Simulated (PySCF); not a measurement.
Bh⁹⁵⁺ (bohrium, charge +95): Hartree-Fock from Schrödinger to Dirac-Coulomb

Occupied: 1s1/2, 2s1/2, 2p1/2, 2p3/2, 3s1/2. Hartree-Fock calculated with PySCF 2.14 in an uncontracted even-tempered set (18 s from 20 bohr⁻², ratio 2.3; 17 p from 25 bohr⁻², ratio 2.3), Gaussian nucleus throughout. NR is non-relativistic, sf-X2C the spin-free one-electron X2C Hamiltonian, X2C adds the bare one-electron spin-orbit term, X2C-SNSO screens it by Boettger's factors, DC is four-component Dirac-Coulomb, and the Gaunt term is added at first order (total energies over the DC spinors, levels after relaxing the spinors in that mean field). QED terms are absent. Levels marked empty are virtual spinors of this ion; the basis has s and p functions only, so 3d, which can lie below the n = 4 levels, is absent.

```csv
level (eV),NR,sf-X2C,X2C,X2C-SNSO
1s1/2,-148323.3,-180843.5,-180671.8,-180679.7
2s1/2,-34421.1,-44218.0,-44173.9,-44175.8
2p1/2,-33833.2,-36680.5,-43453.1,-43260.7
2p3/2,-33833.2,-36680.5,-34657.2,-34691.1
3s1/2,-14677.4,-17791.8,-17783.6,-17783.9
3p1/2 (empty),-14327.1,-15500.2,-17340.2,-17289.8
3p3/2 (empty),-14327.1,-15500.2,-14925.1,-14934.8
4s1/2 (empty),-8018.1,-9329.5,-9326.3,-9326.4
```

**Question.** Where do the four-component calculations put these levels?

**Answer.** 1s1/2: DC -181049.9, DC+Gaunt -180191.3; 2s1/2: DC -44246.6, DC+Gaunt -44135.3; 2p1/2: DC -43343.6, DC+Gaunt -43156.1; 2p3/2: DC -34727.4, DC+Gaunt -34627.1; 3s1/2: DC -17801.3, DC+Gaunt -17770.9; 3p1/2 (empty): DC -17312.1, DC+Gaunt -17264.3; 3p3/2 (empty): DC -14943.1, DC+Gaunt -14916.6; 4s1/2 (empty): DC -9333.0, DC+Gaunt -9321.5 (eV).

```tsv
Hamiltonian	E (hartree)	E − E(DC) (hartree)	CPU seconds
NR	-23058.1008	4469.2930	0.77
sf-X2C	-27302.2417	225.1521	0.6
X2C	-27508.3994	18.9944	0.6
X2C-SNSO	-27498.9869	28.4069	0.6
DC	-27527.3937	0.0000	34
DC+Gaunt	-27474.2297	53.1641	58
```

Weight of the small component: 1s1/2 0.184, 2s1/2 0.0456, 2p1/2 0.0457, 2p3/2 0.0362, 3s1/2 0.0179, 3p1/2 0.0177, 3p3/2 0.0152, 4s1/2 0.00930.

Koopmans' value for the highest occupied level at DC+Gaunt: 17770.9 eV, against an ionisation energy of 17700 ± 400 eV (theoretical estimate listed by NIST; NIST Atomic Spectra Database, ionization energies); the former lacks relaxation, correlation, QED and recoil.

The whole ladder took 100 s of wall time on 1 thread of Neoverse-N1 (shared host), launched as `OMP_NUM_THREADS=1 python relrun2.py TASK.json OUT` (a driver that calls PySCF for each Hamiltonian).
